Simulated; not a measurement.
Reactions of `CC(F)[BH][AlH2]`.

Calculated with an electronic-structure code (gas phase, PBE0-D4/def2-TZVP geometries, no zero-point term in ΔE). CCSD(T)/CBS adds triple-zeta CCSD(T) − MP2 to the extrapolated MP2 energy (def2 sets, frozen cores). This one scheme is used for every species. DFT in def2-TZVPP. B3LYP here is the variant with VWN-RPA as its local correlation; programs differ in this. One conformer a species, not always the lowest. Close contacts that the SMILES don't draw, and that count in the energies: Al···F 2.07 Å in `CC(F)[BH][AlH2]`.

```csv
reaction,B3LYP-D4 (kJ/mol)
`CC(F)[BH][AlH2]` + `BO` → `BOC(C)F` + `[BH2][AlH2]`,63
`CC(F)[BH][AlH2]` + H₂O → `O[BH][AlH2]` + `CCF`,-116
`CC(F)[BH][AlH2]` + H–F → `CC(F)BF` + `[AlH3]`,-152
`CC(F)[BH][AlH2]` + `C#CO` → `C#COC(C)F` + `[BH2][AlH2]`,64
```

(1) Give the CCSD(T)/CBS values in the same order. (An estimate is asked.)

Largest T1 diagnostic: 0.014, for `O[BH][AlH2]`.

## Answers

(1) The calculation gave: 67, -106, -139, 67 kJ/mol.

Wall times of runs on species here: PBE0-D4/def2-TZVP vibrational analysis (9 runs), 0.8 s to 3.3 min each. They ran on 2 to 4 threads of various AMD EPYC, Arm Neoverse and Intel Xeon processors (where recorded). Some shared hosts; development build.
